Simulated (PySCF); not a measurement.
## The third ionisation energy along the noble gases

All values are computed (PySCF 2.14, energy differences of UHF-based or UKS calculations, no spin-orbit coupling). Values in eV. The last column holds reference values (NIST; (s) semi-empirical, (t) theoretical, else measured). Unmarked ones compare directly (S terms, centres of terms, or small fine structure); those marked * lie between the lowest fine-structure levels and include a spin-orbit shift.

```json
{"element": "Ne (aug-cc-pVTZ-DK, spin-free X2C)", "configurations": "[He] 2s2 2p4 → [He] 2s2 2p3", "LDA": "63.599", "PBE": "63.861", "r2SCAN": "63.602", "SCS-MP2 (valence)": "63.116", "CCSD (valence)": "63.046", "CCSD(T) (valence)": "63.063", "reference": "63.423 *"}
{"element": "Ar (aug-cc-pVTZ-DK, spin-free X2C)", "configurations": "[Ne] 3s2 3p4 → [Ne] 3s2 3p3", "LDA": "40.830", "PBE": "40.718", "r2SCAN": "40.690", "SCS-MP2 (valence)": "40.285", "CCSD (valence)": "40.308", "CCSD(T) (valence)": "40.335", "reference": "40.735 ± 0.012 (s) *"}
{"element": "Kr (aug-cc-pVTZ-DK, spin-free X2C)", "configurations": "[Ar] 3d10 4s2 4p4 → [Ar] 3d10 4s2 4p3", "LDA": "35.832", "PBE": "35.525", "r2SCAN": "35.618", "SCS-MP2 (valence)": "35.128", "CCSD (valence)": "35.174", "CCSD(T) (valence)": "35.196", "reference": "35.838 ± 0.02 *"}
{"element": "Rn (aug-cc-pVTZ-DK3, spin-free X2C)", "configurations": "[Xe] 4f14 5d10 6s2 6p4 → [Xe] 4f14 5d10 6s2 6p3", "LDA": "29.046", "PBE": "28.661", "r2SCAN": "28.583", "SCS-MP2 (valence)": "28.213", "CCSD (valence)": "28.273", "CCSD(T) (valence)": "28.293", "reference": "29.4 ± 1 (s) *"}
```

Question: Fill in the row of Xe (aug-cc-pVTZ-DK3, spin-free X2C) ([Kr] 4d10 5s2 5p4 → [Kr] 4d10 5s2 5p3).

Answer: LDA 30.829; PBE 30.480; r2SCAN 30.487; SCS-MP2 (valence) 30.061; CCSD (valence) 30.126; CCSD(T) (valence) 30.148; reference 31.05 ± 0.04 (s) * (eV).

For Rn a determinant mixes LS terms or the coupling is close to jj, so these rows are model values.

"Valence" correlates the outer s and p shells and, in groups 3 to 12 and the f block, the outer d or f shell, open or full, or the next shell where the ion has no valence electron left; the wider scheme adds the next inner shell.
